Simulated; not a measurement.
```yaml
crystal:
  periodic: [false, false, false]
  atoms:
    - {symbol: C, position_ang: [-1.068156, 1.098895, 0.024780]}
    - {symbol: Si, position_ang: [0.177528, -0.132158, -0.481576]}
    - {symbol: C, position_ang: [1.187259, -1.090051, 0.792028]}
    - {symbol: O, position_ang: [-0.075236, -1.520619, -0.047308]}
    - {symbol: H, position_ang: [-0.647250, 2.053874, -0.171333]}
    - {symbol: H, position_ang: [-1.340551, 0.905457, 1.007693]}
    - {symbol: H, position_ang: [-1.768620, 1.224546, -0.753714]}
    - {symbol: H, position_ang: [0.825106, 0.244921, -1.868497]}
    - {symbol: H, position_ang: [1.974708, -1.829386, 0.573934]}
    - {symbol: H, position_ang: [0.893775, -1.219592, 1.572015]}
basis:
  gaussian: {orbitals: ANO-RCC-VTZP, point_charges: [{charge: 2.00, position_ang: [4.774, -0.417, 0.822]}]}
hamiltonian: {xc: {name: PBE}, dispersion: d3bj}
output: {forces: true}
```

```sh
$ dft run in.yaml --threads 2 --pin off --events-out ev --progress --plain --max-ram 4352MiB
```

It prints (some lines left out):

```
Functional definition: PBE
1329 factors; their error is unknown
mean field evaluation 1: about -12088.6923 eV, gradient 8.9e1 eV
mean field evaluation 2: about -12034.8167 eV, gradient 1.6e2 eV
mean field evaluation 4: about -12104.9529 eV, gradient 2.1e1 eV
mean field evaluation 8: about -12105.8667 eV, gradient 1.7e-1 eV
mean field evaluation 16: about -12105.8209 eV, gradient 5.3e-4 eV
mean field -12105.82085423 eV, -444.8807107730 hartree, gradient 4.1e-5 eV, S^2 0.000000; 0 other end points of the search recorded, 0 dependent functions left out
reference -12105.82092329 eV, -444.8807133107 hartree; 20, 20 occupied and 188, 188 virtual orbitals, 1329 factors
Total energy: -12105.99983692 eV, -444.8872882655 hartree
Relativity: scalar
Atom 0 at    -1.068156     1.098895     0.024780 Å, force     1.934067    -0.127985    -1.464264 eV/Å
Atom 1 at     0.177528    -0.132158    -0.481576 Å, force     1.615669     8.620307    -3.538352 eV/Å
Atom 2 at     1.187259    -1.090051     0.792028 Å, force     5.220480     2.131172   -16.485856 eV/Å
Atom 3 at    -0.075236    -1.520619    -0.047308 Å, force    -0.273144    -8.535168     2.382023 eV/Å
Atom 4 at    -0.647250     2.053874    -0.171333 Å, force     1.039363     1.498909     0.718400 eV/Å
Atom 5 at    -1.340551     0.905457     1.007693 Å, force    -1.200752     0.030056     1.785841 eV/Å
Atom 6 at    -1.768620     1.224546    -0.753714 Å, force    -1.930523    -0.781144    -0.748791 eV/Å
Atom 7 at     0.825106     0.244921    -1.868497 Å, force    -0.173865    -0.493452     1.009860 eV/Å
Atom 8 at     1.974708    -1.829386     0.573934 Å, force     0.405548    -0.075588    -0.263285 eV/Å
Atom 9 at     0.893775    -1.219592     1.572015 Å, force    -5.684919    -2.070714    16.728150 eV/Å
Dipole moment:    -0.949710     0.466589    -0.185165 e Å
```

Hardware: 2 threads of an Arm Neoverse V2 on a shared host. Wall time 7.5 s, peak host memory 0.43 GiB.
